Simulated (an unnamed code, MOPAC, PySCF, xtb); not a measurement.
Dimer: PH3 (SMILES P) (first 4 atoms) with HI (SMILES I); geometry from B3LYP-D3(BJ)/def2-TZVP, rigid monomers moved along the line of their centres of mass till P1···H6 is 2.32 Å.
(charge 0, multiplicity 1):
```xyz
6

P     -0.496    -0.553     0.414
H     -1.848    -0.670     0.010
H     -0.162     0.400    -0.579
H     -0.054    -1.666    -0.342
I      0.487    -0.060     4.211
H      0.086    -0.264     2.644
```

Counterpoise-corrected where a basis set is named; no monomer relaxation.

Correlated levels freeze the cores. Filled d and f shells under p-block atoms count as core. CBS: X⁻³ extrapolation of the correlation energy, Hartree–Fock from the larger set. The state reached by PM3 isn't checked.

Codes used: unnamed code (Gaussian orbitals); MOPAC for PM3 (differences of heats of formation); PySCF for the dispersion terms; xtb for the GFN methods. Values without a source in brackets are computed. In def2 rows elements past Kr take small-core potentials, without spin–orbit coupling.

```csv
level,interaction energy (meV)
GFN-FF,-127.8
PM3,-382.7
HF/def2-SVPD,118.8
B3LYP/def2-TZVPPD,-19.7
PBE0-D4/def2-TZVPPD,-124.1
MP2/def2-TZVPPD,-49.3
SCS-MP2/def2-SVPD,28.1
CCSD/def2-TZVPPD,23.1
"MP2/CBS(def2-TZVPPD, def2-QZVPPD) + ΔCCSD(T)/def2-TZVPPD",___
```

Q: Fill in the missing entries.

A: 
- MP2/CBS(def2-TZVPPD, def2-QZVPPD) + ΔCCSD(T)/def2-TZVPPD, interaction energy (meV): -39.9

The unnamed code is a first-principles code.
